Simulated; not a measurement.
C3H7B2F, SMILES `B/C=C(/B)CF`, relaxed with RKS PBE0-D4/def2-TZVP from a PBE-D4/def2-SVP geometry. The force threshold is 0.005 eV/Å; the program also tests the step.

Total charge 0; spin multiplicity 1.

Start:

```xyz
13

B     1.472    0.878    0.902
C     0.324   -0.172    1.032
C    -0.473   -0.377   -0.070
B    -1.638   -1.371   -0.123
C    -0.075    0.482   -1.232
F     1.076    1.279   -0.790
H     1.331    1.960    1.456
H     2.621    0.471    0.803
H     0.115   -0.757    1.945
H    -2.310   -1.517   -1.130
H    -1.894   -2.027    0.869
H    -0.837    1.228   -1.541
H     0.287   -0.075   -2.120
```

```csv
step,energy (eV),largest force (eV/Å),largest move (Å)
1,-7287.1296,0.648,0.000
2,-7287.1860,0.255,0.029
3,-7287.1918,0.117,0.014
4,-7287.1925,0.069,0.006
5,-7287.1929,0.032,0.004
6,-7287.1932,0.026,0.008
7,-7287.1933,0.019,0.003
8,-7287.1933,0.003,0.002
```

End:

```xyz
13

B     1.465    0.866    0.919
C     0.315   -0.176    1.019
C    -0.463   -0.370   -0.071
B    -1.621   -1.356   -0.118
C    -0.070    0.483   -1.228
F     1.057    1.270   -0.797
H     1.318    1.937    1.441
H     2.591    0.470    0.793
H     0.102   -0.757    1.913
H    -2.288   -1.501   -1.104
H    -1.866   -2.000    0.859
H    -0.827    1.208   -1.530
H     0.285   -0.073   -2.098
```

It took 36 s on 4 threads of an Arm Neoverse V1 on a shared host, with 0.63 GiB of host memory at the peak.
